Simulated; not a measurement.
`[OH][Al]([Cl])[Cl]` + `CCCCl` → `[OH][AlH][Cl]` + `CCC(Cl)Cl`  (formal exchange of groups at the Al–Cl bond)

Computed with an electronic-structure code on PBE0-D4/def2-TZVP structures; ΔE is electronic, products minus reactants. CCSD(T)/CBS adds triple-zeta CCSD(T) − MP2 to the extrapolated MP2 energy (def2 sets, frozen cores). This one scheme is used for every species. DFT in def2-TZVPP. Each species was taken in one conformer, which may not be the lowest.

```tsv
level	ΔE (kJ/mol)	difference from CCSD(T)/CBS
PBE-D4	205.5	-12.9
BLYP-D4	206.5	-11.9
B2PLYP	220.1	1.7
BLYP	212.4	-6.0
r2SCAN	220.8	2.4
r2SCAN0	225.7	7.3
CAM-B3LYP	219.6	1.2
LC-ωPBE	221.2	2.8
CCSD(T)/def2-SVP	216.4	-2.0
HF/def2-QZVPP	239.3	20.9
CCSD(T)/CBS	218.4	0
```

Largest T1 diagnostic among the species: 0.011.

From r2SCAN to r2SCAN0 (25 % exact exchange), in def2-TZVPP and without D4, ΔE moves by +4.9 kJ/mol. Leaving LDA and LC-ωPBE aside and taking each functional with its dispersion term where it has one, the values, not all of them listed here, spread over 22.8 kJ/mol, from revPBE-D4 to BHLYP-D4. LDA lies −9.8 kJ/mol from PBE without D4.

CCSD(T)/CBS has its own doubt, a few kJ/mol and more with outer-core shells, so smaller differences from it don't rank the levels.

Wall-clock times of runs on species here (5 to 11 atoms): revPBE-D4/def2-TZVPP single point (4 runs), 0.65 to 3 s each on 2 to 4 threads; CCSD(T)/def2-QZVPP single point, 3.2 min on 2 threads. The processor was Arm Neoverse V1 (where recorded). Some hosts were shared, so the times are rough. The program was a development build.
